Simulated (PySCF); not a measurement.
PySCF input file for H₈N₂OSi₂, SMILES N[SiH2][Si@@H](N)O, r2SCAN/def2-TZVP. Coordinates come from a PBE-D3(BJ)/def2-SVP optimisation. The structure was generated by enumeration; whether it is a known compound was not checked. Other conformers were not sampled.

```python
import numpy as np
from pyscf import gto, scf, dft, lo
from pyscf.data import radii
from pyscf.prop.polarizability import rks as pol

mol = gto.M(
    atom='''
    N     2.19636851    1.06447734    0.53795578
    Si    1.23879199    0.26149543   -0.70751447
    Si   -0.72958265   -0.56897245    0.26278113
    N    -1.41010065    0.81796385    1.08869586
    O    -1.67722771   -1.29712500   -0.93968199
    H     2.86131148    0.46077640    1.03132959
    H     1.63408284    1.56311122    1.23750415
    H     2.10819480   -0.80308879   -1.32216445
    H     0.86886449    1.25041546   -1.78789155
    H    -0.47828869   -1.54502584    1.39084168
    H    -1.68655769    1.63775834    0.54072038
    H    -2.04693338    0.69032039    1.87983588
    H    -2.47565780   -1.74967707   -0.61301454
    ''',
    basis='def2-TZVP',
    charge=0,
    spin=0,
    max_memory=1600,
    verbose=4,
)
mf = dft.RKS(mol, xc='r2scan').density_fit(auxbasis='def2-universal-jkfit')
mf.grids.level = 4
mf.conv_tol = 1e-10
mf.max_cycle = 100
mf.kernel()
mf.analyze()

# [left out here: the lines that compute and print the populations, bond orders and multipoles]
```

Output:

```
[...]
MO #164 energy= 3.22081564733919   occ= 0
MO #165 energy= 3.3082542362547    occ= 0
MO #166 energy= 3.33536480191419   occ= 0
MO #167 energy= 3.43559374236708   occ= 0
MO #168 energy= 3.88296885597644   occ= 0
MO #169 energy= 4.12640435274979   occ= 0
MO #170 energy= 4.15831345779132   occ= 0
MO #171 energy= 4.20544922090947   occ= 0
MO #172 energy= 4.22186298554125   occ= 0
MO #173 energy= 4.3529458251427    occ= 0
MO #174 energy= 4.36365935529466   occ= 0
MO #175 energy= 4.39835766942857   occ= 0
MO #176 energy= 4.41139320528676   occ= 0
MO #177 energy= 4.4818453344181    occ= 0
MO #178 energy= 4.50019088324663   occ= 0
MO #179 energy= 4.76761175573244   occ= 0
MO #180 energy= 4.77401526125264   occ= 0
MO #181 energy= 4.80571133514156   occ= 0
MO #182 energy= 4.8532490131052    occ= 0
MO #183 energy= 4.90493016991485   occ= 0
MO #184 energy= 4.92992241273915   occ= 0
MO #185 energy= 5.03447679790423   occ= 0
MO #186 energy= 5.07536048507697   occ= 0
MO #187 energy= 5.1051759752299    occ= 0
MO #188 energy= 5.12102428930794   occ= 0
MO #189 energy= 5.23180939062992   occ= 0
MO #190 energy= 5.24032670698272   occ= 0
MO #191 energy= 5.29196510160816   occ= 0
MO #192 energy= 5.33254180518772   occ= 0
MO #193 energy= 5.42710032962249   occ= 0
MO #194 energy= 5.45871707531257   occ= 0
MO #195 energy= 5.50976680009204   occ= 0
MO #196 energy= 5.5526219535725    occ= 0
MO #197 energy= 5.76099166405391   occ= 0
MO #198 energy= 5.77071286393308   occ= 0
MO #199 energy= 6.20927195265641   occ= 0
MO #200 energy= 6.21905060423993   occ= 0
MO #201 energy= 6.2908204993414    occ= 0
MO #202 energy= 6.36334951917972   occ= 0
MO #203 energy= 6.45989084924138   occ= 0
MO #204 energy= 6.49892019736856   occ= 0
MO #205 energy= 6.57783004519437   occ= 0
MO #206 energy= 6.59463088100149   occ= 0
MO #207 energy= 6.6624641526901    occ= 0
MO #208 energy= 6.69540992019606   occ= 0
MO #209 energy= 7.04747948382796   occ= 0
MO #210 energy= 7.14862283764257   occ= 0
MO #211 energy= 10.983745541721    occ= 0
MO #212 energy= 11.3187445677527   occ= 0
MO #213 energy= 31.7304568679325   occ= 0
MO #214 energy= 31.747719372688    occ= 0
MO #215 energy= 43.5226822526358   occ= 0
 ** Mulliken pop on meta-lowdin orthogonal AOs  **
 ** Mulliken pop  **
pop of  0 N 1s            1.99993
pop of  0 N 2s            1.38422
pop of  0 N 3s            0.00236
pop of  0 N 4s            0.00183
pop of  0 N 5s            0.00011
pop of  0 N 2px           1.41237
pop of  0 N 2py           1.49533
pop of  0 N 2pz           1.39058
pop of  0 N 3px           0.01095
pop of  0 N 3py           0.01422
pop of  0 N 3pz           0.00502
pop of  0 N 4px           0.00106
pop of  0 N 4py           0.00094
pop of  0 N 4pz           0.00101
pop of  0 N 3dxy          0.00226
pop of  0 N 3dyz          0.00194
pop of  0 N 3dz^2         0.00045
pop of  0 N 3dxz          0.00209
pop of  0 N 3dx2-y2       0.00106
pop of  0 N 4dxy          0.00013
pop of  0 N 4dyz          0.00024
pop of  0 N 4dz^2         0.00012
pop of  0 N 4dxz          0.00023
pop of  0 N 4dx2-y2       0.00026
pop of  0 N 4f-3          0.00011
pop of  0 N 4f-2          0.00098
pop of  0 N 4f-1          0.00012
pop of  0 N 4f+0          0.00012
pop of  0 N 4f+1          0.00018
pop of  0 N 4f+2          0.00007
pop of  0 N 4f+3          0.00007
pop of  1 Si 1s           1.99998
pop of  1 Si 2s           1.99977
pop of  1 Si 3s           1.07706
pop of  1 Si 4s           0.00242
pop of  1 Si 5s           0.00022
pop of  1 Si 2px          1.99990
pop of  1 Si 2py          1.99989
pop of  1 Si 2pz          1.99990
pop of  1 Si 3px          0.81975
pop of  1 Si 3py          0.80375
pop of  1 Si 3pz          0.73676
pop of  1 Si 4px          0.00937
pop of  1 Si 4py          0.00970
pop of  1 Si 4pz          0.00756
pop of  1 Si 5px          0.00064
pop of  1 Si 5py          0.00049
pop of  1 Si 5pz          0.00057
pop of  1 Si 6px          0.00003
pop of  1 Si 6py          0.00004
pop of  1 Si 6pz          0.00006
pop of  1 Si 3dxy         0.01116
pop of  1 Si 3dyz         0.00860
pop of  1 Si 3dz^2        0.01567
pop of  1 Si 3dxz         0.00714
pop of  1 Si 3dx2-y2      0.00340
pop of  1 Si 4dxy         0.00197
pop of  1 Si 4dyz         0.00243
pop of  1 Si 4dz^2        0.00053
pop of  1 Si 4dxz         0.00164
pop of  1 Si 4dx2-y2      0.00105
pop of  1 Si 4f-3         0.00034
pop of  1 Si 4f-2         0.00151
pop of  1 Si 4f-1         0.00044
pop of  1 Si 4f+0         0.00019
pop of  1 Si 4f+1         0.00035
pop of  1 Si 4f+2         0.00054
pop of  1 Si 4f+3         0.00025
pop of  2 Si 1s           1.99998
pop of  2 Si 2s           1.99977
pop of  2 Si 3s           1.00695
pop of  2 Si 4s           0.00347
pop of  2 Si 5s           0.00026
pop of  2 Si 2px          1.99990
pop of  2 Si 2py          1.99990
pop of  2 Si 2pz          1.99990
pop of  2 Si 3px          0.71800
pop of  2 Si 3py          0.66619
pop of  2 Si 3pz          0.69894
pop of  2 Si 4px          0.00806
pop of  2 Si 4py          0.00807
pop of  2 Si 4pz          0.00992
pop of  2 Si 5px          0.00081
pop of  2 Si 5py          0.00098
pop of  2 Si 5pz          0.00121
pop of  2 Si 6px          0.00005
pop of  2 Si 6py          0.00010
pop of  2 Si 6pz          0.00009
pop of  2 Si 3dxy         0.01157
pop of  2 Si 3dyz         0.01385
pop of  2 Si 3dz^2        0.00757
pop of  2 Si 3dxz         0.01391
pop of  2 Si 3dx2-y2      0.01253
pop of  2 Si 4dxy         0.00142
pop of  2 Si 4dyz         0.00387
pop of  2 Si 4dz^2        0.00127
pop of  2 Si 4dxz         0.00202
pop of  2 Si 4dx2-y2      0.00132
pop of  2 Si 4f-3         0.00052
pop of  2 Si 4f-2         0.00131
pop of  2 Si 4f-1         0.00061
pop of  2 Si 4f+0         0.00026
pop of  2 Si 4f+1         0.00043
pop of  2 Si 4f+2         0.00157
pop of  2 Si 4f+3         0.00048
pop of  3 N 1s            1.99993
pop of  3 N 2s            1.36329
pop of  3 N 3s            0.00235
pop of  3 N 4s            0.00201
pop of  3 N 5s            0.00015
pop of  3 N 2px           1.58246
pop of  3 N 2py           1.37367
pop of  3 N 2pz           1.37162
pop of  3 N 3px           0.01708
pop of  3 N 3py           0.00565
pop of  3 N 3pz           0.00703
pop of  3 N 4px           0.00091
pop of  3 N 4py           0.00131
pop of  3 N 4pz           0.00090
pop of  3 N 3dxy          0.00124
pop of  3 N 3dyz          0.00149
pop of  3 N 3dz^2         0.00018
pop of  3 N 3dxz          0.00203
pop of  3 N 3dx2-y2       0.00102
pop of  3 N 4dxy          0.00016
pop of  3 N 4dyz          0.00008
pop of  3 N 4dz^2         0.00020
pop of  3 N 4dxz          0.00019
pop of  3 N 4dx2-y2       0.00023
pop of  3 N 4f-3          0.00015
pop of  3 N 4f-2          0.00043
pop of  3 N 4f-1          0.00002
pop of  3 N 4f+0          0.00016
pop of  3 N 4f+1          0.00035
pop of  3 N 4f+2          0.00060
pop of  3 N 4f+3          0.00023
pop of  4 O 1s            1.99995
pop of  4 O 2s            1.67053
pop of  4 O 3s            0.00419
pop of  4 O 4s            0.00111
pop of  4 O 5s            0.00015
pop of  4 O 2px           1.53543
pop of  4 O 2py           1.75417
pop of  4 O 2pz           1.76326
pop of  4 O 3px           0.00441
pop of  4 O 3py           0.00546
pop of  4 O 3pz           0.00429
pop of  4 O 4px           0.00069
pop of  4 O 4py           0.00068
pop of  4 O 4pz           0.00151
pop of  4 O 3dxy          0.00144
pop of  4 O 3dyz          0.00279
pop of  4 O 3dz^2         0.00278
pop of  4 O 3dxz          0.00364
pop of  4 O 3dx2-y2       0.00053
pop of  4 O 4dxy          0.00016
pop of  4 O 4dyz          0.00030
pop of  4 O 4dz^2         0.00035
pop of  4 O 4dxz          0.00040
pop of  4 O 4dx2-y2       0.00007
pop of  4 O 4f-3          0.00032
pop of  4 O 4f-2          0.00029
pop of  4 O 4f-1          0.00005
pop of  4 O 4f+0          0.00004
pop of  4 O 4f+1          0.00007
pop of  4 O 4f+2          0.00007
pop of  4 O 4f+3          0.00016
pop of  5 H 1s            0.75459
pop of  5 H 2s            0.00496
pop of  5 H 3s            0.00337
pop of  5 H 2px           0.00115
pop of  5 H 2py           0.00117
pop of  5 H 2pz           0.00055
pop of  6 H 1s            0.75494
pop of  6 H 2s            0.00575
pop of  6 H 3s            0.00341
pop of  6 H 2px           0.00085
pop of  6 H 2py           0.00125
pop of  6 H 2pz           0.00068
pop of  7 H 1s            1.08463
pop of  7 H 2s            0.00292
pop of  7 H 3s            0.00046
pop of  7 H 2px           0.00118
pop of  7 H 2py           0.00166
pop of  7 H 2pz           0.00059
pop of  8 H 1s            1.09624
pop of  8 H 2s            0.00331
pop of  8 H 3s            0.00116
pop of  8 H 2px           0.00020
pop of  8 H 2py           0.00185
pop of  8 H 2pz           0.00174
pop of  9 H 1s            1.12564
pop of  9 H 2s            0.00299
pop of  9 H 3s            0.00113
pop of  9 H 2px           0.00019
pop of  9 H 2py           0.00179
pop of  9 H 2pz           0.00207
pop of  10 H 1s           0.75527
pop of  10 H 2s           0.00505
pop of  10 H 3s           0.00349
pop of  10 H 2px          0.00114
pop of  10 H 2py          0.00081
pop of  10 H 2pz          0.00066
pop of  11 H 1s           0.75380
pop of  11 H 2s           0.00516
pop of  11 H 3s           0.00353
pop of  11 H 2px          0.00123
pop of  11 H 2py          0.00049
pop of  11 H 2pz          0.00089
pop of  12 H 1s           0.64107
pop of  12 H 2s           0.00688
pop of  12 H 3s           0.00530
pop of  12 H 2px          0.00091
pop of  12 H 2py          0.00150
pop of  12 H 2pz          0.00149
 [note: PySCF takes these on meta-Lowdin orbitals]
 ** Mulliken atomic charges  **
charge of    0N =     -0.73035
charge of    1Si =      0.47496
charge of    2Si =      0.80293
charge of    3N =     -0.73712
charge of    4O =     -0.75929
charge of    5H =      0.23420
charge of    6H =      0.23312
charge of    7H =     -0.09146
charge of    8H =     -0.10450
charge of    9H =     -0.13381
charge of   10H =      0.23357
charge of   11H =      0.23489
charge of   12H =      0.34285
Dipole moment(X, Y, Z, Debye): -1.98885, -0.07987,  2.27766
Mulliken charges [-0.6383  0.2664  0.4527 -0.6527 -0.541   0.2353  0.2399 -0.0404 -0.0438
 -0.0721  0.2428  0.2389  0.3123] spin [0. 0. 0. 0. 0. 0. 0. 0. 0. 0. 0. 0. 0.]
lowdin charges [-0.308   0.1123 -0.0372 -0.2875 -0.167   0.1598  0.1597 -0.0363 -0.0375
 -0.048   0.1589  0.156   0.1747] spin [0. 0. 0. 0. 0. 0. 0. 0. 0. 0. 0. 0. 0.]
meta_lowdin charges [-0.7303  0.475   0.8029 -0.7371 -0.7593  0.2342  0.2331 -0.0915 -0.1045
 -0.1338  0.2336  0.2349  0.3428] spin [0. 0. 0. 0. 0. 0. 0. 0. 0. 0. 0. 0. 0.]
IAO charges [-0.8548  0.5959  0.9145 -0.8587 -0.8015  0.266   0.2652 -0.1186 -0.1335
 -0.1651  0.2658  0.2666  0.3583] spin [0. 0. 0. 0. 0. 0. 0. 0. 0. 0. 0. 0. 0.]
bond order N1-Si2: Mayer 1.096, Wiberg (Lowdin) 1.501
bond order Si2-Si3: Mayer 0.927, Wiberg (Lowdin) 1.039
bond order Si3-N4: Mayer 1.115, Wiberg (Lowdin) 1.517
bond order Si3-O5: Mayer 1.157, Wiberg (Lowdin) 1.636
bond order N1-H6: Mayer 0.917, Wiberg (Lowdin) 0.956
bond order Si2-H6: Mayer 0.024, Wiberg (Lowdin) 0.101
bond order N1-H7: Mayer 0.911, Wiberg (Lowdin) 0.951
bond order Si2-H7: Mayer 0.018, Wiberg (Lowdin) 0.100
bond order Si2-H8: Mayer 0.945, Wiberg (Lowdin) 0.932
bond order Si2-H9: Mayer 0.922, Wiberg (Lowdin) 0.927
bond order Si3-H10: Mayer 0.914, Wiberg (Lowdin) 0.900
bond order N4-H11: Mayer 0.913, Wiberg (Lowdin) 0.956
bond order N4-H12: Mayer 0.914, Wiberg (Lowdin) 0.957
bond order Si3-H13: Mayer 0.033, Wiberg (Lowdin) 0.107
bond order O5-H13: Mayer 0.880, Wiberg (Lowdin) 1.021
dipole / D [-1.9889 -0.0799  2.2777] traceless quadrupole (Buckingham) / D A [[ 6.0739 -3.2641 -0.9029]
 [-3.2641 -2.0566  0.1842]
 [-0.9029  0.1842 -4.0173]]
ESP charges [-0.8998  0.4998  0.476  -0.9832 -0.6941  0.3475  0.3434 -0.1137 -0.0861
 -0.1103  0.3944  0.3832  0.4428]
Isotropic polarizability 74.7203568467
Polarizability anisotropy 9.96449162145
 [note: both in bohr^3. This anisotropy is formed from the diagonal elements only, so it depends on the orientation; the off-diagonal ones (xy 5.41, xz -3.93, yz 1.35) make the true, rotation-invariant anisotropy considerably larger]
```

The calculation finished and met its thresholds.

Cost: roughly 7 core-minutes.
